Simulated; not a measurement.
Values are calculated unless marked as measured or tabulated.
Species: the cerium ion Ce+. Configuration: [Xe] 4f1 5d2 (the NIST ground configuration). Code: a radial shooting solver on a logarithmic mesh with Libxc functionals. Model: scalar-relativistic Kohn-Sham, LDA (Slater exchange, VWN5 correlation), spin-polarised, spherical densities, point nucleus; open shells are filled with parallel spins first (spin-orbit coupling, left out, can overturn this in heavy ions).

Unscreened Slater integrals over Kohn-Sham orbitals (cm^-1). They are taken over the spin-up orbitals.

F0(5d,5d): 70718
F2(5d,5d): 36146
F4(5d,5d): 23611
F0(5d,4f): 90340
F2(5d,4f): 24322
F4(5d,4f): 12384
G1(5d,4f): 14332
G3(5d,4f): 10624
G5(5d,4f): 7869.0
F0(5d,5p): 84158
F2(5d,5p): 38572
G1(5d,5p): 43635
G3(5d,5p): 26758
F0(5d,5s): 87059
G2(5d,5s): 26385
F0(4f,4f): 185620
F2(4f,4f): 85456
F4(4f,4f): 53086
F6(4f,4f): 38043
F0(4f,5p): 130080
F2(4f,5p): 48928
G2(4f,5p): 29262
G4(4f,5p): 21885
F0(4f,5s): 145290
G3(4f,5s): 32333
F0(5p,5p): 111600
F2(5p,5p): 59906
F0(5p,5s): 119490
G1(5p,5s): 79643
F0(5s,5s): 129800

Derived for the open shells (J is the average intra-shell exchange parameter used in DFT+U). 4f: F4/F2 = 0.621, F6/F2 = 0.445, J = (286 F2 + 195 F4 + 250 F6)/6435 = 6885 cm^-1. 5d: Racah B = F2/49 - 5 F4/441 = 470.0 cm^-1, C = 35 F4/441 = 1874 cm^-1, C/B = 3.99, F4/F2 = 0.653, J = (F2 + F4)/14 = 4268 cm^-1.

The calculation behind this took 0.24 s of wall time on one thread (processor not recorded).
